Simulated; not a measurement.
The table gives one normalised radial function P(r) = r R(r) of Ac in [Rn] 7s2 7d1 (r in bohr). All-electron calculation, non-relativistic Kohn-Sham, SCAN, spin-polarised, spherical densities, point nucleus; open shells are filled with parallel spins first (spin-orbit coupling, left out, can overturn this in heavy ions); meta-GGA in the generalised Kohn-Sham scheme; relativity is left out, which matters for an element this heavy. Program: a radial shooting solver on a logarithmic mesh with Libxc functionals.

r,P
0.001918,0.0024
0.002288,0.0033
0.002728,0.0046
0.003253,0.0064
0.003848,0.0087
0.004588,0.0119
0.005471,0.0163
0.006524,0.0221
0.00778,0.0297
0.009277,0.0394
0.01106,0.0515
0.01309,0.0655
0.0156,0.0826
0.01861,0.1014
0.02219,0.1206
0.02646,0.1375
0.03155,0.1481
0.03762,0.1475
0.0445,0.1312
0.05307,0.0931
0.06328,0.0322
0.07546,-0.0468
0.08998,-0.1293
0.1073,-0.1922
0.1279,-0.2077
0.1513,-0.1587
0.1805,-0.0395
0.2152,0.1183
0.2566,0.2531
0.306,0.2961
0.3649,0.2047
0.4351,-0.0048
0.5147,-0.2441
0.6137,-0.4207
0.7318,-0.4279
0.8727,-0.2382
1.041,0.0953
1.241,0.4627
1.48,0.7325
1.75,0.8438
2.087,0.7911
2.489,0.6199
2.968,0.4114
3.539,0.2290
4.22,0.1095
5.032,0.0449
5.952,0.0159
7.098,0.0042
8.464,0.0009
10.09,0.0002
12.03,0.0000
14.35,0.0000
17.11,0.0000
20.24,0.0000
24.14,0.0000
28.78,0.0000
34.32,0.0000

Which n and l does it have? It may be an empty orbital.

Answer. n = 6, l = 1: the number of nodes gives n - l - 1 = 4, the rise at small r (about r^(l+1)) gives l, and the extent must fit the shell. The curve is that of 6p down; the table hardly tells the two spins apart. 6p down: eigenvalue -25.173 eV, 4 radial nodes at r = 0.0682, 0.189, 0.434, 0.994 bohr, <r> = 2.00 bohr, 90 % of the charge inside 2.87 bohr.

Timing: the calculation behind this took 1 s of wall time on one thread (processor not recorded).
